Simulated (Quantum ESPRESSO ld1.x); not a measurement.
Values are calculated unless marked as measured or tabulated.
Pa75+, 16 electrons, occupied as [Ne] 3s2 3p4 (the NIST ground configuration).

Code: ld1.x of Quantum ESPRESSO 7.5. Model: scalar-relativistic Kohn-Sham, PBE, spin-unpolarised, spherical densities, point nucleus.

Energy parts (hartree):
| part | energy |
|---|---|
| total | -20036.217 |
| kinetic | 24530.829 |
| electron-nucleus | -46021.833 |
| Hartree | 1672.767 |
| exchange-correlation | -217.980 |

Orbitals (lengths in bohr, moments of r in powers of bohr; <r^-3> diverges for s and p1/2; r(90%) holds 90 % of the orbital's charge):
| orbital | occ. | eigenvalue (hartree) | r(90%) | <r^-3> | <r> | <r^4> |
|---|---|---|---|---|---|---|
| 1s | 2 | -4403.8231 | 0.0256 | - | 0.01385 | 2.064e-07 |
| 2s | 2 | -1014.0633 | 0.0899 | - | 0.05770 | 0.00002720 |
| 2p | 6 | -886.0582 | 0.0873 | 46340 | 0.05348 | 0.00002411 |
| 3s | 2 | -403.7744 | 0.206 | - | 0.1410 | 0.0007602 |
| 3p | 4 | -366.9277 | 0.211 | 13210 | 0.1422 | 0.0008315 |

The highest occupied level is 3p at -9984.6 eV. Summed over all electrons, <r^2> = 0.1684 bohr^2, which gives a Langevin (diamagnetic) susceptibility term of -0.133 x 10^-6 cm^3/mol.

Timing: the run behind this needed 0.62 s of wall time on one thread (processor not recorded).
